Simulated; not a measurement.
Name a neutral molecule of C, In, O and H with LUMO energy (ωB97M-V/def2-TZVPP) between 1.30 and 1.60 eV and HOMO–LUMO gap (PBE0/def2-TZVPP) between 6.00 and 6.30 eV (PBE0-D4/def2-TZVP geometry).

`C[CH2][In-]([CH2]C)([CH2]C)[O+](C)C` (1.34 eV, 6.24 eV). Other molecules can fit too; these were computed, each in one conformer that needn't be the lowest.

Wall-clock times of runs on this molecule (31 atoms): PBE0-D4/def2-TZVPP single point, 2.1 s; PBE0-D4/def2-TZVP relaxation, 30 s. They ran on one NVIDIA H100 GPU, with 11 threads (processor not recorded). The program was a development build.
